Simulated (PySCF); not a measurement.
Bonds: Si1-C3, Si1-C7, Si1-Si11, Si11-C12, Si11-C13, Si11-C14. Si1 carries H2; C3 carries H4, H5, H6; C7 carries H8, H9, H10; C12 carries H15, H16, H17; C13 carries H18, H19, H20; C14 carries H21, H22, H23.

No solvent, one computed conformer, fast rotation and ring inversion assumed for equivalent nuclei, non-relativistic Hamiltonian. Structure optimised with PBE0-D3(BJ)/def2-SVP; GIAO B3LYP/pcSseg-1 shieldings; PySCF 2.14.0 with density-fitted response routines.

Scale: TMS for ¹³C (σref 179.24) and ¹H (σref 31.38) and ²⁹Si (σref 337.86) (reference shieldings calculated alike).

```json
{"atoms": "Si1", "nucleus": "²⁹Si", "count": "1", "δ (ppm)": "-39.3"}
{"atoms": "Si11", "nucleus": "²⁹Si", "count": "1", "δ (ppm)": "-17.3"}
{"atoms": "H15/H16/H17/H18/H19/H20/H21/H22/H23", "nucleus": "¹H", "count": "9", "δ (ppm)": "0.08"}
{"atoms": "H4/H5/H6/H8/H9/H10", "nucleus": "¹H", "count": "6", "δ (ppm)": "0.13"}
{"atoms": "H2", "nucleus": "¹H", "count": "1", "δ (ppm)": "?"}
{"atoms": "C3/C7", "nucleus": "¹³C", "count": "2", "δ (ppm)": "?"}
{"atoms": "C12/C13/C14", "nucleus": "¹³C", "count": "3", "δ (ppm)": "-2.1"}
```

Fill in the missing shifts.

Answers


- C3/C7: -5.9 ppm, carbon bonded to Si, 3 H
- H2: 3.82 ppm, hydrogen on a silicon bonded to 2 C, Si

Shifts are as computed. Against solution values, carbons near 30 ppm lie about +2 ppm off and those near 130 ppm about +6 ppm. Of 1313 compounds with measured shifts, 239 miss one by over three times the rms of a fit or turn the order of signals round; such compounds aren't used in these exercises.

The B3LYP/pcSseg-1 NMR shielding run behind this (23 atoms in its input) took 34 s (wall time) on 2 threads of Intel Xeon Platinum 8259CL, with a peak memory of 1.8 GiB. The host was shared, so the time is rough.
